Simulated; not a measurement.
Reactions of C₂H₈O₂Si, SMILES `CO[SiH2]OC`.

Gas-phase electronic energies from the program, PBE0-D4/def2-TZVP geometries. CBS: MP2 limit from def2 TZ/QZ plus the TZ coupled-cluster correction, frozen cores. This one scheme is used for every species. DFT in def2-TZVPP. Each species was taken in one conformer, which may not be the lowest.

| reaction | ωB97X-V (kcal/mol) | CCSD(T)/CBS(def2) (kcal/mol) |
| --- | --- | --- |
| `CO[SiH2]OC` + `CO[SiH2]S` → `CO[SiH2]S[SiH2]OC` + CH₃OH | 9.6 | 9.2 |
| `CO[SiH2]OC` + `[SiH3]S` → `CO[SiH2]S[SiH3]` + CH₃OH | 9.1 | 8.5 |
| `CO[SiH2]OC` → `CC(O)O[SiH3]` | 20.6 | 21.2 |
| `CO[SiH2]OC` + CH₃SH → `CO[SiH2]SC` + CH₃OH | 10.3 | 9.9 |
| `CO[SiH2]OC` → `CO[SiH3]` + `C=O` | 53.1 | 52.8 |
| `CO[SiH2]OC` → `C[SiH2]C(O)O` | 40.6 | 41.3 |
| `CO[SiH2]OC` + H₂ → `CO[SiH3]` + CH₃OH | 22.3 | 23.0 |

Largest T1 diagnostic: 0.015, for `C=O`.

Wall times of runs on species here: PBE0-D4/def2-TZVP vibrational analysis (10 runs), 0.15 s to 3.7 min each. They ran on 2 to 4 threads of various AMD EPYC and Intel Xeon processors (where recorded), plus one NVIDIA H100 GPU for 2 of the runs. Some shared hosts and GPUs; development build.
